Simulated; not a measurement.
Values are calculated unless marked as measured or tabulated.
Trend from Li to Fr: ionisation energy by Delta-SCF between NIST ground configurations, and size. Code: a radial shooting solver on a logarithmic mesh with Libxc functionals. Model: scalar-relativistic Kohn-Sham, PBE, spin-polarised, spherical densities, point nucleus; open shells are filled with parallel spins first (spin-orbit coupling, left out, can overturn this in heavy ions).

| species | configuration | IE (eV) | NIST (eV) | kind | outermost | <r> outermost (bohr) | r at 0.001 e/bohr^3 (bohr) |
|---|---|---|---|---|---|---|---|
| Li | [He] 2s1 | 5.591 | 5.392 | exp. | 2s | 3.79 | 4.16 |
| K | [Ar] 4s1 | 4.467 | 4.341 | exp. | 4s | 4.93 | 4.45 |
| Rb | [Kr] 5s1 | 4.290 | 4.177 | exp. | 5s | 5.17 | 4.56 |
| Cs | [Xe] 6s1 | 3.982 | 3.894 | exp. | 6s | 5.62 | 4.76 |
| Fr | [Rn] 7s1 | 4.153 | 4.073 | exp. | 7s | 5.45 | 4.91 |

Reference values: NIST Atomic Spectra Database (exp. = measured, semi-emp. = semi-empirical, theory = theoretical value adopted there). Nuclear size, the Breit interaction and QED, all absent here, shift the 1s and 2s values of heavy ions.

Cost: 10 timed runs behind this took 0.05 to 0.55 s of wall time each (median 0.2 s), on one thread (processor not recorded).
